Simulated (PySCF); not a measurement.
**Static response to an electric field**

Species: C6H7FS.
Structure used (GFN2-xTB), in Å, numbered top down from 1:
```
atom  x, y, z in Å
C1     3.2613    0.3232    0.1525
C2     2.1164    0.1548   -0.1544
C3     0.7344   -0.0347   -0.5296
F4     0.6704   -0.6568   -1.7662
C5    -0.0705   -0.8534    0.4797
C6    -1.5348   -0.5075    0.2391
C7    -1.6101    1.0100    0.2419
S8    -0.1263    1.5969   -0.6585
H9     4.2626    0.4697    0.4290
H10    0.2345   -0.5656    1.4877
H11    0.1360   -1.9142    0.3320
H12   -1.8440   -0.8951   -0.7336
H13   -2.1802   -0.9318    1.0083
H14   -2.4892    1.3976   -0.2673
H15   -1.5649    1.4148    1.2534
```

Level: wB97X-D/def2-SVPD (PySCF), static field, nuclei fixed, core orbitals frozen in the response. The polarisability tensor in these axes (au):

```
x   109.53  -1.04   0.77
y    -1.04  80.04  -2.76
z     0.77  -2.76  71.35
```

Diagonalise the tensor; give its mean and Δα, where Δα² is half the sum of the squared differences of the eigenvalues.

Principal values 70.54, 80.79 and 109.58 au; mean 86.97 au = 12.89 Å³ = 14.34 × 10⁻⁴⁰ C²·m²/J; Δα = 35.06 au (40 % of the mean).

What is the dipole moment, and where does it point?

(-1.12, -0.76, 2.56) D, 2.89 D in size, pointing from the negative to the positive side. Measured along this direction, the outermost atoms are F4 at the negative end and H13 at the positive end.

What would n − 1 = 2πNα be for an ideal gas of these molecules at 273.15 K and 1 atm, electronic part alone?

N = p/kT = 2.6868 × 10¹⁹ cm⁻³, so n − 1 = 2π × N × 12.89 × 10⁻²⁴ cm³ = 2176 × 10⁻⁶ at long wavelengths, for an ideal gas.

Directions of the eigenvectors, and the extent of the frame along each?

Largest value along (1.00, -0.04, 0.02), where the nuclei span 6.80 Å; middle along (0.04, 0.96, -0.28), 3.63 Å; least along (-0.01, 0.28, 0.96), 3.50 Å. 

How large is μ²/3kT at 273 K beside α?

In Gaussian units μ²/3kT = 74.08 Å³ against 12.89 Å³, a ratio of 5.75; the Debye molar polarisation (4π/3)N_A(α + μ²/3kT) is 219.4 cm³/mol, leaving out the vibrational part.

Find the Langevin capture rate constant for NH4+ (18.034 u) meeting this molecule (130.025 u), k = 2.342 × 10⁻⁹ cm³/s × √(α in Å³ / reduced mass in u).

The reduced mass is 15.84 u, so k = 2.11 × 10⁻⁹ cm³/s. The formula leaves out the permanent dipole, which adds to the capture rate.

Molar refractivity from α?

Lorentz–Lorenz: R = (4π/3)N_A α = 2.5225 cm³/(mol·Å³) × 12.89 Å³ = 32.5 cm³/mol, in the limit of long wavelengths.

One conformer (not necessarily the lowest) at the GFN2-xTB geometry, without solvent, vibrations or thermal averaging.

Timing: the TDDFT wB97X-D/def2-SVPD run behind this (15 atoms in its input) took 54 s on one thread (processor not recorded).
